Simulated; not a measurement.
CH$_{4}$OSSi, SMILES `S[SiH]1CO1`. Charge 0, multiplicity 1.

```xyz
8

S    -1.1683   -1.8736   -0.0771
Si    0.1926   -0.2786   -0.3305
C     0.1921    1.1335    0.7822
O    -0.3733    1.2524   -0.5874
H    -0.6966   -2.5479   -1.1392
H     1.3532   -0.6989   -1.1399
H    -0.5641    1.2476    1.5567
H     1.0643    1.7655    0.9351
```

(1) List the harmonic frequencies (cm⁻¹, unscaled) at PBE0-D4/def2-TZVP. (Estimate.)

(2) Is this a minimum?

(3) Give the ideal-gas thermochemistry at 298.15 K and 1 bar (rigid rotor, harmonic oscillator; point group C1, symmetry number 1).

Answers

(1) The calculation gave: 109, 204, 235, 494, 599, 693, 757, 760, 799, 841, 1039, 1106, 1139, 1465, 2267, 2713, 3098, 3178.

(2) Yes, all 18 modes are real.

(3) Zero-point energy 128.6 kJ/mol; H(298) − E = 145.6 kJ/mol; entropy 313.5 J/(mol·K), of which translation 165.3, rotation 107.4, vibration 40.7; G(298) − E = 52.1 kJ/mol.

Wall-clock times of runs on this molecule (8 atoms): PBE0-D4/def2-TZVP relaxation, 30 s; PBE0-D4/def2-TZVP vibrational analysis, 96 s. They ran on 2 threads of Arm Neoverse V2. The hosts were shared with other jobs. The program was a development build.
